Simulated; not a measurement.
# Nudged elastic band run: AsH₄N

Input file:

```yaml
crystal:
  periodic: [false, false, false]
  atoms:
    - { symbol: "N", position_ang: [-0.265169, -0.953957, -0.072492] }
    - { symbol: As, position_ang: [-0.54619, 0.909522, -0.054897] }
    - { symbol: H, position_ang: [0.720602, -1.209048, 0.001107] }
    - { symbol: H, position_ang: [-0.753416, -1.367145, 0.723711] }
    - { symbol: H, position_ang: [0.189608, 1.16006, -1.382351] }
    - { symbol: H, position_ang: [0.696566, 1.396667, 0.738822] }
basis:
  gaussian: { orbitals: def2-TZVP }
hamiltonian:
  xc: pbe
  dispersion: d4
neb:
  order_check: false
  images: 7
  f_tol: 0.03
  max_iterations: 60
  final_atoms:
    - { symbol: "N", position_ang: [-0.10767522, -0.86394603, 0.47109859] }
    - { symbol: As, position_ang: [-0.51769757, 0.92668643, 0.04443898] }
    - { symbol: H, position_ang: [0.71150938, -1.21274768, -0.02884371] }
    - { symbol: H, position_ang: [-0.90150109, -1.45231292, 0.21140772] }
    - { symbol: H, position_ang: [0.07689666, 1.04161487, -1.38582995] }
    - { symbol: H, position_ang: [0.78046884, 1.49680432, 0.64162837] }
  initial_path:
    images:
      - { positions_ang: [[-0.265169, -0.953957, -0.072492], [-0.54619, 0.909522, -0.054897], [0.720602, -1.209048, 0.001107], [-0.753416, -1.367145, 0.723711], [0.189608, 1.16006, -1.382351], [0.696566, 1.396667, 0.738822]] }
      - { positions_ang: [[-0.23036378, -0.95165192, -0.01386987], [-0.55559409, 0.91628728, -0.063554], [0.70449819, -1.19311143, -0.08831508], [-0.76706619, -1.35925072, 0.74084662], [0.21919684, 1.12624509, -1.38465019], [0.67133003, 1.39758069, 0.76344252]] }
      - { positions_ang: [[-0.19555857, -0.94934684, 0.04475225], [-0.56499819, 0.92305257, -0.072211], [0.68839437, -1.17717485, -0.17773715], [-0.78071637, -1.35135644, 0.75798225], [0.24878569, 1.09243019, -1.38694939], [0.64609407, 1.39849437, 0.78806304]] }
      - { positions_ang: [[-0.16075335, -0.94704176, 0.10337438], [-0.57440228, 0.92981785, -0.080868], [0.67229056, -1.16123828, -0.26715923], [-0.79436656, -1.34346216, 0.77511787], [0.27837453, 1.05861528, -1.38924858], [0.6208581, 1.39940806, 0.81268356]] }
      - { positions_ang: [[-0.12594814, -0.94473668, 0.16199651], [-0.58380638, 0.93658314, -0.089525], [0.65618675, -1.1453017, -0.3565813], [-0.80801674, -1.33556788, 0.79225349], [0.30796337, 1.02480038, -1.39154778], [0.59562214, 1.40032174, 0.83730408]] }
      - { positions_ang: [[-0.12137991, -0.92453901, 0.23927203], [-0.56727917, 0.93410896, -0.056034], [0.6700174, -1.1621632, -0.2746469], [-0.83138783, -1.36475414, 0.64704205], [0.25019669, 1.029004, -1.39011832], [0.64183382, 1.42444239, 0.78838515]] }
      - { positions_ang: [[-0.11681168, -0.90434135, 0.31654755], [-0.55075197, 0.93163479, -0.02254301], [0.68384806, -1.17902469, -0.1927125], [-0.85475892, -1.3939404, 0.5018306], [0.19243001, 1.03320762, -1.38868886], [0.68804549, 1.44856303, 0.73946622]] }
      - { positions_ang: [[-0.11224345, -0.88414369, 0.39382307], [-0.53422477, 0.92916061, 0.01094799], [0.69767872, -1.19588619, -0.11077811], [-0.87813, -1.42312666, 0.35661916], [0.13466334, 1.03741125, -1.38725941], [0.73425717, 1.47268368, 0.69054729]] }
      - { positions_ang: [[-0.10767522, -0.86394603, 0.47109859], [-0.51769757, 0.92668643, 0.04443898], [0.71150938, -1.21274768, -0.02884371], [-0.90150109, -1.45231292, 0.21140772], [0.07689666, 1.04161487, -1.38582995], [0.78046884, 1.49680432, 0.64162837]] }
```

Command:

```bash
$ dft run input.yaml --threads 2 --pin off --max-ram 3072MiB --backend cpu --events-out ev --progress --plain --runs-dir out
```

Output, in part (warnings, iteration lines, the closing report on the highest movable image, with atoms numbered from 0):

```
NEB end point (image 0): max|allowed force component| = 3.159e-3 eV/Å (the criterion of neb.relax_end_points is 1.000e-2)
NEB end point (image 8): max|allowed force component| = 1.373e-2 eV/Å (the criterion of neb.relax_end_points is 1.000e-2)
NEB iter   1: max|band force component| = 5.835e0 eV/Å  barrier→ = 0.7124 eV  barrier← = 0.7124 eV  Δτ_max = 0.1948 Å  (247 SCF iters)
NEB iter   2: max|band force component| = 3.182e0 eV/Å  barrier→ = 0.3870 eV  barrier← = 0.3870 eV  Δτ_max = 0.1032 Å  (201 SCF iters)
NEB iter   3: max|band force component| = 7.292e-1 eV/Å  barrier→ = 0.1656 eV  barrier← = 0.1656 eV  Δτ_max = 0.0995 Å  (200 SCF iters)
NEB iter   4: max|band force component| = 5.252e-1 eV/Å  barrier→ = 0.1088 eV  barrier← = 0.1088 eV  CI = image 3  Δτ_max = 0.0712 Å  (199 SCF iters)
NEB iter   5: max|band force component| = 2.314e-1 eV/Å  barrier→ = 0.1044 eV  barrier← = 0.1043 eV  CI = image 3  Δτ_max = 0.0257 Å  (201 SCF iters)
NEB iter   6: max|band force component| = 6.086e-2 eV/Å  barrier→ = 0.1030 eV  barrier← = 0.1029 eV  CI = image 3  Δτ_max = 0.0144 Å  (202 SCF iters)
NEB iter   7: max|band force component| = 7.130e-2 eV/Å  barrier→ = 0.1025 eV  barrier← = 0.1024 eV  CI = image 3  Δτ_max = 0.0072 Å  (204 SCF iters)
NEB iter   8: max|band force component| = 3.705e-2 eV/Å  barrier→ = 0.1023 eV  barrier← = 0.1023 eV  CI = image 3  Δτ_max = 0.0072 Å  (207 SCF iters)
NEB iter   9: max|band force component| = 1.612e-2 eV/Å  barrier→ = 0.1023 eV  barrier← = 0.1023 eV  CI = image 3  Δτ_max = 0.0000 Å  (464 SCF iters)
Total energy: -62385.76261992 eV, -2292.6344896933 hartree
Atom 0 at    -0.149798    -0.865762     0.180501 Å, force    -0.016276     0.005621     0.003205 eV/Å
Atom 1 at    -0.520505     0.923668     0.002717 Å, force     0.006313    -0.000231     0.002076 eV/Å
Atom 2 at     0.738426    -1.300720    -0.025207 Å, force     0.008635    -0.005078    -0.001235 eV/Å
Atom 3 at    -0.880968    -1.479453     0.508472 Å, force     0.005458     0.000658    -0.002628 eV/Å
Atom 4 at     0.107351     1.160052    -1.391867 Å, force    -0.001462    -0.001094    -0.001682 eV/Å
Atom 5 at     0.747495     1.498313     0.679285 Å, force    -0.002668     0.000124     0.000264 eV/Å
Dipole moment:     0.066951    -0.185831     0.009290 e Å
```

It converged. A vibrational analysis at the climbing image gives one clearly imaginary mode, 500i cm⁻¹: a first-order saddle point.

Final band (atoms are numbered from 1 in the order of the input):

```tsv
image	path coordinate (Å)	energy (eV)	height of N1 over the plane of its neighbours (Å)
0	0.00	0.000	0.39
1	0.17	0.010	0.34
2	0.34	0.065	0.19
3	0.51	0.102	0.00
4	0.61	0.086	-0.12
5	0.72	0.047	-0.23
6	0.82	0.014	-0.33
7	0.93	0.002	-0.39
8	1.04	0.000	-0.40
```

Time of the run: 64 s on 2 threads of Intel(R) Xeon(R) Platinum 8259CL CPU @ 2.50GHz (Skylake/Cascade Lake), on a shared host, peak memory 0.17 GiB.
